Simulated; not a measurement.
Results at the PBE0-D4/def2-TZVP geometry: HOMO energy (ωB97M-V/def2-TZVPP) -10.44 eV; HOMO energy (PBE/def2-TZVPP) -6.99 eV; HOMO–LUMO gap (PBE0/def2-TZVPP) 7.12 eV.

Each molecule was computed in one conformer, which needn't be the lowest.

Problem. Which molecule gave them?
A. `BCC[SiH3]`
B. `S[SiH2]BCCl`
C. `CC([SeH])[TeH]`
D. `[GeH3][O]C[TeH]`

Solution. A. The others give `[GeH3][O]C[TeH]`: -8.26, -5.14, 5.52; `S[SiH2]BCCl`: -9.28, -5.91, 6.03; `CC([SeH])[TeH]`: -8.45, -5.32, 5.31.

Wall time of a run on species here: PBE0-D4/def2-TZVP vibrational analysis, 4.3 min. It ran on 4 threads of AMD EPYC 7R43. Shared host; development build.
